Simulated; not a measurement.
Species: Pr IV. Configuration: [Xe] 4f1.75 6s0.25 (fractional occupations, a model configuration).

Calculated with a radial shooting solver on a logarithmic mesh with Libxc functionals: scalar-relativistic Kohn-Sham, BLYP, spin-polarised, spherical densities, finite nucleus; open shells are filled with parallel spins first (spin-orbit coupling, left out, can overturn this in heavy ions); Fermi nuclear charge, rms radius 4.8919 fm.

Energy parts (Ry):
| part | energy |
|---|---|
| total | -18472.3339 |
| kinetic | 19618.4216 |
| electron-nucleus | -44680.2291 |
| Hartree | 7020.3718 |
| exchange-correlation | -430.8983 |

Orbitals (lengths in bohr, moments of r in powers of bohr; r(max) is where P^2 peaks):
| orbital | occ. | eigenvalue (Ry) | r(max) |
|---|---|---|---|
| 1s up | 1 | -3075.910 | 0.01541 |
| 1s down | 1 | -3075.910 | 0.01541 |
| 2s up | 1 | -496.8929 | 0.08726 |
| 2s down | 1 | -496.8923 | 0.08726 |
| 2p up | 3 | -444.9081 | 0.07027 |
| 2p down | 3 | -444.9077 | 0.07027 |
| 3s up | 1 | -109.1767 | 0.2491 |
| 3s down | 1 | -109.1396 | 0.2491 |
| 3p up | 3 | -92.71111 | 0.2439 |
| 3p down | 3 | -92.67422 | 0.2439 |
| 3d up | 5 | -69.57052 | 0.2005 |
| 3d down | 5 | -69.54172 | 0.2005 |
| 4s up | 1 | -23.68129 | 0.5783 |
| 4s down | 1 | -23.57631 | 0.5782 |
| 4p up | 3 | -18.28558 | 0.6035 |
| 4p down | 3 | -18.18029 | 0.6033 |
| 4d up | 5 | -10.56181 | 0.6335 |
| 4d down | 5 | -10.45696 | 0.6333 |
| 4f up | 1.75 | -2.38708 | 0.6722 |
| 4f down | 0 | -2.29364 | 0.6728 |
| 5s up | 1 | -4.95086 | 1.326 |
| 5s down | 1 | -4.88972 | 1.330 |
| 5p up | 3 | -3.56259 | 1.484 |
| 5p down | 3 | -3.51440 | 1.491 |
| 5d up | 0 | -1.83397 | 1.938 |
| 5d down | 0 | -1.80620 | 1.951 |
| 5f up | 0 | -0.74167 | 3.992 |
| 6s up | 0.25 | -1.61615 | 3.087 |
| 6s down | 0 | -1.59993 | 3.111 |
| 6p up | 0 | -1.26557 | 3.591 |

The highest occupied level is 6s up at -21.989 eV. The configuration is held as typed, so some empty levels lie below it. The spin density at the nucleus is 9.869 e/bohr^3 (1s 0.038, 2s -0.109, 3s -2.547, 4s -0.213, 5s 2.868, 6s 9.832). The electron density at the nucleus is 4.338e+05 e/bohr^3 (large components only). Spin moment in Bohr magnetons: 2. Summed over all electrons, <r^2> = 40.10 bohr^2, which gives a Langevin (diamagnetic) susceptibility term of -31.8 x 10^-6 cm^3/mol. The density falls to 0.001 e/bohr^3 at r = 3.64 bohr.

Run time: the calculation behind this took 0.29 s of wall time on one thread (processor not recorded).
